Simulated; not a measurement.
Lr8+, 95 electrons, occupied as [Rn] 5f9.

Calculated with a radial shooting solver on a logarithmic mesh with Libxc functionals: scalar-relativistic Kohn-Sham, BLYP, spin-polarised, spherical densities, finite nucleus; open shells are filled with parallel spins first (spin-orbit coupling, left out, can overturn this in heavy ions); Fermi nuclear charge, rms radius 5.95 fm (estimated from 0.836 A^(1/3) + 0.57 fm).

Energy parts (hartree):
total: -37476.5227
kinetic: 46592.8232
electron-nucleus: -96728.9073
Hartree: 13237.6466
exchange-correlation: -578.0852

Orbitals (lengths in bohr, moments of r in powers of bohr):
orbital  occ.  eigenvalue (hartree)      <r>
1s down     1             -5655.477  0.01143
1s up       1             -5655.477  0.01143
2s up       1             -1110.643  0.04790
2s down     1             -1110.642  0.04790
2p up       3             -880.8238  0.04633
2p down     3             -880.8222  0.04633
3s up       1             -293.9116   0.1241
3s down     1             -293.8740   0.1241
3p up       3             -231.6887   0.1312
3p down     3             -231.6482   0.1312
3d up       5             -186.9095   0.1201
3d down     5             -186.8771   0.1201
4s up       1             -83.23217   0.2658
4s down     1             -83.20836   0.2658
4p up       3             -63.00056   0.2916
4p down     3             -62.98094   0.2916
4d up       5             -45.93596   0.3011
4d down     5             -45.91365   0.3011
4f up       7             -29.03224   0.2895
4f down     7             -28.99652   0.2894
5s up       1             -23.28308   0.5340
5s down     1             -23.17502   0.5331
5p up       3             -16.69750   0.6066
5p down     3             -16.56384   0.6057
5d up       5             -10.69736   0.6899
5d down     5             -10.55118   0.6895
6s up       1              -6.97230    1.095
6s down     1              -6.86702    1.101
6p up       3              -5.13991    1.303
5f up       7              -5.08314   0.8615
6p down     3              -5.06699    1.314
5f down     2              -4.94353   0.8672

The highest occupied level is 5f down at -134.52 eV. The spin density at the nucleus is -29.3 e/bohr^3 (1s 0.1, 2s -6.7, 3s -45.0, 4s 41.5, 5s -129.5, 6s 110.4). The electron density at the nucleus is 1.783e+07 e/bohr^3 (large components only). Spin moment in Bohr magnetons: 5. For comparison, the ionisation energy in NIST's Atomic Spectra Database is 143 eV (theoretical). In exact Kohn-Sham theory the highest level is minus the ionisation energy, but local and semilocal functionals leave it too shallow, through self-interaction and a potential that decays too fast; potentials with the right tail come closer. The density falls to 0.001 e/bohr^3 at r = 2.71 bohr. Summed over all electrons, <r^2> = 33.85 bohr^2, which gives a Langevin (diamagnetic) susceptibility term of -26.8 x 10^-6 cm^3/mol.

Cost: the run behind this took 0.32 s on one thread (processor not recorded).
